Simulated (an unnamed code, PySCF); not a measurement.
Species: SbF, charge 0, multiplicity 3. SMILES: [F][Sb]
Structure (B3LYP-D3(BJ)/def2-TZVP (unnamed code) minimum search):
```xyz
2

Sb     0.0000     0.0000    -0.2906
F      0.0000     0.0000     1.6468
```
Charge 0, spin multiplicity 3.

Dipole moments at this geometry, in debye (magnitudes).

| level | program | dipole (D) |
|---|---|---|
| HF/def2-TZVPD | PySCF | 2.78 |
| SVWN5/def2-TZVPD | unnamed code | 2.26 |
| BLYP/def2-TZVPD | unnamed code | 2.29 |
| revPBE/def2-TZVPD | unnamed code | 2.22 |
| r2SCANh/def2-TZVPD | unnamed code | 2.38 |
| r2SCAN0/def2-TZVPD | unnamed code | 2.49 |
| PW6B95/def2-TZVPD | PySCF | 2.52 |
| HSE06/def2-TZVPD | unnamed code | 2.44 |
| CCSD(T)/def2-SVPD | unnamed code | 2.60 |
